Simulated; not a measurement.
Reaction (redistribution): `C[O][Ga]([OH])[CH2][SiH3]` + `[SiH3][SbH2]` → `[OH][GaH][CH2][SiH3]` + `C[O][SbH][SiH3]`

Computed with an electronic-structure code on PBE0-D4/def2-TZVP structures; ΔE is electronic, products minus reactants. CBS: MP2 limit from def2 TZ/QZ plus the TZ coupled-cluster correction, frozen cores. DFT in def2-TZVPP. B3LYP here is the variant with VWN-RPA as its local correlation; programs differ in this. Elements past krypton have def2 core potentials. For Ga, Sb outer-core shells are correlated without core-valence functions, which leaves a few kJ/mol of doubt a bond. Scalar relativity is left out up to krypton. Each species was taken in one conformer, which may not be the lowest.

`C[O][Ga]([OH])[CH2][SiH3]`:

Cartesian coordinates in Å:
```
C 1.222 -0.695 -2.525
O 0.337 -0.876 -1.453
Ga 0.599 -0.170 0.167
O 2.073 0.813 0.402
C -0.683 -0.459 1.594
Si -2.042 0.823 1.668
H 1.448 0.363 -2.717
H 2.174 -1.221 -2.371
H 0.764 -1.101 -3.432
H 2.632 0.880 -0.374
H -0.138 -0.462 2.542
H -1.128 -1.447 1.447
H -1.462 2.176 1.883
H -2.803 0.841 0.390
H -2.993 0.537 2.777
```

`[SiH3][SbH2]`:

Z-matrix (Å, degrees):
```
Si
Sb 1 2.574
H 1 1.485 2 112.8
H 1 1.487 2 108.7 3 -121.0
H 1 1.487 2 108.6 3 121.0
H 2 1.708 1 90.9 3 -46.0
H 2 1.709 1 91.0 3 45.5
```

`[OH][GaH][CH2][SiH3]`:

Cartesian coordinates in Å:
```
O 0.500 -2.172 -1.214
Ga -0.884 -1.348 -0.430
C -0.474 0.093 0.845
Si 0.549 1.462 0.099
H 1.358 -1.816 -0.973
H -2.274 -1.891 -0.874
H -1.405 0.493 1.255
H 0.092 -0.349 1.673
H 1.849 0.915 -0.382
H -0.151 2.061 -1.071
H 0.840 2.551 1.071
```

`C[O][SbH][SiH3]`:

Z-matrix (Å, degrees):
```
C
O 1 1.405
H 1 1.099 2 112.0
H 1 1.099 2 112.8 3 122.2
H 1 1.094 2 107.9 3 -118.8
Sb 2 1.981 1 117.0 3 -69.0
Si 6 2.580 2 90.6 1 162.6
H 6 1.725 2 95.8 1 72.6
H 7 1.486 6 109.5 2 74.7
H 7 1.484 6 110.7 2 -46.4
H 7 1.489 6 108.4 2 -166.9
```

| level | ΔE (kJ/mol) | difference from CCSD(T)/CBS |
| --- | --- | --- |
| PBE-D4 | 66.7 | -5.8 |
| ωB97X-V | 72.3 | -0.2 |
| PBE | 67.5 | -5.0 |
| B3LYP | 70.8 | -1.7 |
| HF/def2-TZVPP | 83.6 | 11.1 |
| SCS-MP2/def2-TZVPP | 79.4 | 6.9 |
| CCSD(T)/def2-TZVPP | 81.9 | 9.4 |
| MP2/def2-QZVPP | 75.9 | 3.4 |
| SCS-MP2/def2-QZVPP | 73.5 | 1.0 |
| CCSD/CBS(def2) | 74.1 | 1.6 |
| CCSD(T)/CBS | 72.5 | 0 |

Largest T1 diagnostic among the species: 0.014.

From PBE to PBE0 (25 % exact exchange), in def2-TZVPP and without D4, ΔE moves by +7.3 kJ/mol.

CCSD(T)/CBS has its own doubt, a few kJ/mol and more with outer-core shells, so smaller differences from it don't rank the levels.

Wall times of runs on species here (7 to 15 atoms): PBE-D4/def2-TZVPP single point (4 runs), 2.4 to 2.9 s each on 2 to 4 threads, plus one NVIDIA H100 GPU for one of the runs; CCSD(T)/def2-QZVPP single point, 6.5 s on one NVIDIA H100 GPU, with 2 threads; PBE0-D4/def2-TZVP relaxation (4 runs), 16 s to 1.8 min each on 2 to 4 threads, plus one NVIDIA H100 GPU for one of the runs; PBE0-D4/def2-TZVP vibrational analysis (3 runs), 92 s to 2.7 min each on 2 to 4 threads, plus one NVIDIA H100 GPU for one of the runs. They ran on AMD EPYC 7R13 or Arm Neoverse V1 (where recorded). Some hosts and some GPUs were shared, and the program was a development build.
